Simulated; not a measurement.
C2H6O2Si2 can be A, `O=CC1([SiH3])O[SiH2]1`, or B, `O=C1C[SiH]1[SiH2]O`.

Isolated molecules relaxed with PBE0-D4/def2-TZVP; ΔE leaves out vibrations. CBS: MP2 limit from def2 TZ/QZ plus the TZ coupled-cluster correction, frozen cores. DFT in def2-TZVPP. B3LYP here is the variant with VWN-RPA as its local correlation; programs differ in this. One conformer a species, not always the lowest.

(1) Which isomer does CCSD(T)/CBS put lower? Give the gap. (Estimate.)

(2) Give E(B) − E(A) in kJ/mol with B2PLYP, CCSD/def2-TZVPP, HF/def2-TZVPP, B3LYP-D4, ωB97M-V, PBE0-D4, PBE-D4. (Best estimate.)

Largest T1 diagnostic: 0.017.

Results:

(1) Computed: B, by 30.7 kJ/mol.

(2) The calculation gave: B2PLYP -29.6, CCSD/def2-TZVPP -26.7, HF/def2-TZVPP -17.6, B3LYP-D4 -29.7, ωB97M-V -25.2, PBE0-D4 -42.2, PBE-D4 -44.9. None reverses the order clearly.

The D4 term adds +6.2 kJ/mol with B3LYP and +3.2 kJ/mol with PBE0; it sums over pairs of atoms, weighted by their polarisabilities, and B3LYP, whose exchange is more repulsive, gets the larger term. From PBE to PBE0 (25 % exact exchange), in def2-TZVPP and without D4, E(B) − E(A) moves by +3.3 kJ/mol.

Wall-clock times of runs on species here (12 atoms): PBE-D4/def2-TZVPP single point (2 runs), 2.9 to 4.1 s each; CCSD(T)/def2-TZVPP single point (2 runs), 4.5 to 7.3 min each. They ran on 4 threads of Arm Neoverse V1 or Arm Neoverse V2. The hosts were shared, and the program was a development build.
